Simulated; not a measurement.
Reactions of C2H6FGeN (`NC(F)=[CH][GeH3]`).

Calculated with an electronic-structure code (gas phase, PBE0-D4/def2-TZVP geometries, no zero-point term in ΔE). CCSD(T)/CBS is the MP2 limit (def2-TZVPP, def2-QZVPP) plus CCSD(T) − MP2 in def2-TZVPP, frozen cores. This one scheme is used for every species, atoms too. For atomizations the MP2-based limit and the directly extrapolated one differ by several kJ/mol either way, and by 10 to 25 for some Ge, Se and Sn compounds, so smaller differences from it don't rank the levels. Double bonds are as drawn, so ΔE can hold a change between cis and trans. DFT in def2-TZVPP. No spin–orbit coupling; open shells (•) take unrestricted orbitals. Spin–orbit coupling would lower the free atoms: a little for C, F; clearly for Ge. Bonds to Ge, Se are less sure, by a few kJ/mol each and by 10 to 20 or more in all where they break to atoms, as the def2 sets lack core-valence functions. Scalar relativity is left out up to krypton. One conformer a species, not always the lowest.

| reaction | ωB97X-V (kJ/mol) | ωB97M-V (kJ/mol) |
| --- | --- | --- |
| `N/C(F)=[CH]/[GeH3]` → `[CH3][GeH2][C](=N)F` | -32 | -31 |
| `N/C(F)=[CH]/[GeH3]` + `CC([SiH3])=[Se]` → `C[C]([GeH3])=[Se]` + `N/C(F)=C/[SiH3]` | -6 | -6 |
| `N/C(F)=[CH]/[GeH3]` → 2 C• + F• + Ge• + 6 H• + N• | 3922 | 3907 |
| `N/C(F)=[CH]/[GeH3]` + `CC(C)C#N` → `C[CH]([GeH3])C#N` + `C/C=C(\N)F` | 18 | 17 |
| `N/C(F)=[CH]/[GeH3]` + H–F → `FC(F)=[CH][GeH3]` + NH₃ | 26 | 27 |
| `N/C(F)=[CH]/[GeH3]` + `OCO[SiH3]` → `OC[O][GeH3]` + `N/C(F)=C/[SiH3]` | 45 | 46 |
| `N/C(F)=[CH]/[GeH3]` + HCl → `N/C(Cl)=[CH]/[GeH3]` + H–F | 8 | 6 |
| `N/C(F)=[CH]/[GeH3]` → `N[C]1(F)[CH2][GeH2]1` | 74 | 75 |
| `N/C(F)=[CH]/[GeH3]` + H₂O → `N/C(F)=C\O` + GeH₄ | 67 | 71 |
| `N/C(F)=[CH]/[GeH3]` → `C=C[NH][GeH2][F]` | -133 | -132 |

Problem. Give the CCSD(T)/CBS values in the same order. (An estimate is asked.)

Solution. The calculation gave: -35, -6, 3900, 15, 35, 49, -10, 67, 81, -144 kJ/mol.

Largest T1 diagnostic: 0.015, for `CC([SiH3])=[Se]`.

Wall-clock times of runs on species here (2 to 12 atoms): CCSD(T)/def2-QZVPP single point (5 runs), 0.75 to 33 s each on 2 threads; wB97X-V/def2-TZVPP single point (20 runs), 0.4 to 13 s each on 2 to 4 threads; MP2/def2-QZVPP single point (15 runs), 6.5 to 37 s each on 2 to 4 threads, plus one NVIDIA H100 GPU for one of the runs; CCSD(T)/def2-TZVPP single point (20 runs), 0.25 s to 6 min each on 2 to 4 threads, plus one NVIDIA H100 GPU for one of the runs. They ran on various AMD EPYC, Arm Neoverse and Intel Xeon processors (where recorded). Some hosts and some GPUs were shared with other jobs. The program was a development build.
